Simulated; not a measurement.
`COB(F)F` + H–F → `FB(F)F` + CH₃OH at 700 K and 1 bar (ligand exchange at a B–O bond).

Gas-phase electronic energies from the program, PBE0-D4/def2-TZVP geometries. CBS: MP2 limit from def2 TZ/QZ plus the TZ coupled-cluster correction, frozen cores. This one scheme is used for every species. Each species was taken in one conformer, which may not be the lowest.

```json
{"species": "`COB(F)F`", "CCSD(T)/CBS energy (Eh)": "-339.57759", "H − E (kJ/mol)": "197.5", "S (J/(mol·K))": "402.1"}
{"species": "H–F", "CCSD(T)/CBS energy (Eh)": "-100.39570", "H − E (kJ/mol)": "45.2", "S (J/(mol·K))": "198.5"}
{"species": "`FB(F)F`", "CCSD(T)/CBS energy (Eh)": "-324.35731", "H − E (kJ/mol)": "69.5", "S (J/(mol·K))": "306.2"}
{"species": "CH₃OH", "CCSD(T)/CBS energy (Eh)": "-115.61712", "H − E (kJ/mol)": "170.8", "S (J/(mol·K))": "288.5"}
```

H − E and S are ideal-gas, rigid-rotor, harmonic terms from PBE0-D4/def2-TZVP, for one conformer and one mirror image of each species. 1 Eh = 2625.50 kJ/mol, R = 8.31446 J/(mol·K).

Task: By hand: ΔE, ΔH, ΔS and ΔG.

Result: ΔE = (-324.35731) + (-115.61712) − (-339.57759) − (-100.39570) = -0.00114 Eh = -3.0 kJ/mol. Δ(H − E) = 69.5 + 170.8 − 197.5 − 45.2 = -2.4, so ΔH = -5.4 kJ/mol. ΔS = 306.2 + 288.5 − 402.1 − 198.5 = -5.9 J/(mol·K). ΔG = -5.4 − 700 × (-5.9)/1000 = -1.3 kJ/mol.

Task: By hand: the equilibrium constant, and the temperature at which ΔG would vanish if ΔH and ΔS stayed fixed.

Result: log₁₀ K = −ΔG/(RT ln 10) = 0.1. ΔG = 0 at ΔH/ΔS = 915 K, though so small a ΔH makes that figure unsure.

TΔS isn't small against ΔH here. The sign of ΔG lies within the doubt. A doubt of 5 kJ/mol in ΔE shifts log₁₀ K by 0.4 here. Other conformers and mirror images would add mixing entropy, several J/(mol·K) or more a flexible species. Modes under 60 cm⁻¹, often nearly free rotors, make the harmonic entropy too high. These are equilibria of isolated gas molecules and say nothing of rates. Largest T1 diagnostic: 0.012 (customary marks: 0.02 for closed shells, 0.045 for open ones).

Wall-clock times of runs on species here (2 to 8 atoms): PBE0-D4/def2-TZVP relaxation (4 runs), 0.76 to 45 s each; PBE0-D4/def2-TZVP vibrational analysis (4 runs), 1.2 s to 1.9 min each. They ran on 2 to 4 threads of Intel Xeon 6975P-C (where recorded). Some hosts were shared, so the times are rough. The program was a development build.
